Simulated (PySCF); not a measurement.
Nd(II) with different ligands

Computed with PySCF 2.14.0, PBE0, def2-SVP on the ligands, density fitting, scalar-relativistic core potentials, no spin-orbit coupling, vacuum. The metal has lcecp-0-SVP with ECP50. Each complex is relaxed within the symmetry of a template of the same shape. Distances are means of the shortest metal–ligand contacts, charges and spins Mulliken's; removal energies are rigid, with the ligand's formal charge and no counterpoise, so too large; for an anion taken off a cation in vacuum most of it is the attraction of opposite charges, and multiply charged cations can part far more cheaply with an electron moved from ligand to metal. lcecp potentials hold a fixed number of 4f electrons in the core, out of states, spins and gaps. Ligands: MeCN acetonitrile.

```csv
complex,point group,M–first ligand (Å),charge on M (e),removal of one first-named ligand (eV),"strongest infrared band, degenerate modes summed (cm⁻¹)",unstable modes (below −25 cm⁻¹)
[Nd(CO)]2+,C∞v,2.915,1.84,0.99,2382,0
[Nd(MeCN)]2+,C3v,2.496,1.73,3.01,2360,0
[Nd(H2CO)]2+,C2v,2.394,1.76,2.52,1761,0
[Nd(H2O)]2+,C2v,2.475,1.78,2.34,571,0
[Nd(NH3)]2+,C3v,2.634,1.73,2.55,–,0
[Nd(PH3)]2+,C3v,3.199,1.66,1.88,–,0
```

(1) A further member has point group C∞v, M–first ligand (Å) 2.568, charge on M (e) 1.79, removal of one first-named ligand (eV) 2.33, strongest infrared band, degenerate modes summed (cm⁻¹) 2242, unstable modes (below −25 cm⁻¹) 0. Which complex is it?

One start shape was tried for each, so a minimum needn't be the lowest isomer. Oxidation states forced by the potential, rare, strongly oxidising or of another configuration in reality: [Nd(CO)]2+, [Nd(MeCN)]2+, [Nd(H2CO)]2+, [Nd(H2O)]2+, [Nd(NH3)]2+, [Nd(HCN)]2+, [Nd(PH3)]2+.

Answers

(1) [Nd(HCN)]2+. This is one of several that fit.

Run times: 28 timed runs behind this (inputs of 3 to 7 atoms) took 0.1 to 27 s of wall time each (median 6 s), on 2 threads of various AMD EPYC and Arm Neoverse processors. The hosts were shared with other jobs.
